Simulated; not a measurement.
Reaction (formal exchange of groups at a Te–C bond): `CNC[TeH]` + `COB(N)F` → `NB(F)[TeH]` + `CNCOC`

Isolated molecules relaxed with PBE0-D4/def2-TZVP; ΔE leaves out vibrations. CCSD(T)/CBS adds triple-zeta CCSD(T) − MP2 to the extrapolated MP2 energy (def2 sets, frozen cores). This one scheme is used for every species. Functionals use def2-TZVPP. Elements past krypton have def2 core potentials. For Te outer-core shells are correlated without core-valence functions, which leaves a few kJ/mol of doubt a bond. One conformer a species, not always the lowest.

`CNC[TeH]`:

```xyz
11

C    -1.259    0.713   -0.783
N    -0.420    0.487    0.376
C     0.772   -0.251    0.069
Te    1.998   -0.372    1.842
H    -2.164    1.243   -0.480
H    -1.555   -0.209   -1.308
H    -0.727    1.347   -1.498
H    -0.937    0.024    1.113
H     1.342    0.285   -0.690
H     0.618   -1.283   -0.277
H     2.331   -1.983    1.636
```

`COB(N)F`:

```xyz
10

C    -0.632    1.269    0.923
O    -0.463    0.486   -0.240
B     0.367   -0.591   -0.230
N     0.542   -1.369   -1.380
F     1.030   -0.919    0.893
H    -1.363    2.044    0.693
H     0.305    1.744    1.224
H    -1.002    0.670    1.759
H     0.070   -1.165   -2.241
H     1.147   -2.168   -1.402
```

`NB(F)[TeH]`:

Cartesian coordinates in Å:
```
N -0.053 0.998 -0.226
B 0.609 -0.224 -0.238
F 1.818 -0.312 -0.800
Te -0.183 -2.071 0.610
H -0.961 1.135 0.178
H 0.358 1.822 -0.632
H -1.589 -1.349 1.107
```

`CNCOC`:

```xyz
14

C    -1.695    0.491   -0.537
N    -0.948   -0.700   -0.195
C     0.381   -0.751   -0.701
O     1.235    0.328   -0.362
C     1.562    0.371    0.998
H    -1.256    1.424   -0.159
H    -1.756    0.574   -1.625
H    -2.714    0.405   -0.155
H    -0.984   -0.896    0.795
H     0.838   -1.694   -0.370
H     0.346   -0.734   -1.794
H     2.299    1.163    1.135
H     1.999   -0.579    1.338
H     0.693    0.597    1.631
```

```
     species  PBE-D4 energy (Eh)
  `CNC[TeH]`          -403.04809
   `COB(N)F`          -295.72742
`NB(F)[TeH]`          -449.26571
     `CNCOC`          -249.47970
```

Question: Work out ΔE.

Answer: ΔE = (-449.26571) + (-249.47970) − (-403.04809) − (-295.72742) = 0.03010 Eh = +79.0 kJ/mol. CCSD(T)/CBS gives +92.5 kJ/mol.

Largest T1 diagnostic among the species: 0.012.

From PBE to PBE0 (25 % exact exchange), in def2-TZVPP and without D4, ΔE moves by +3.6 kJ/mol. In def2-TZVPP, CCSD(T) changes the Hartree–Fock value by −9.3 kJ/mol (the triples alone add −2.4 kJ/mol) and MP2 changes it by −7.3 kJ/mol.

Wall times of runs on species here (7 to 14 atoms): PBE0-D4/def2-TZVPP single point (4 runs), 2.5 to 4.3 s each on 2 to 4 threads; PBE-D4/def2-TZVPP single point (4 runs), 2.4 to 3.9 s each on 2 to 4 threads; PBE0-D4/def2-TZVP relaxation (4 runs), 15 to 39 s each on 2 to 4 threads, plus one NVIDIA H100 GPU for one of the runs; PBE0-D4/def2-TZVP vibrational analysis (3 runs), 91 s to 2.6 min each on 2 to 4 threads; CCSD(T)/def2-TZVPP single point (4 runs), 6 s to 4 min each on 2 to 4 threads, plus one NVIDIA H100 GPU for one of the runs. They ran on AMD EPYC 7R13 or Arm Neoverse V2 (where recorded). Some hosts and some GPUs were shared, so the times are rough. The program was a development build.
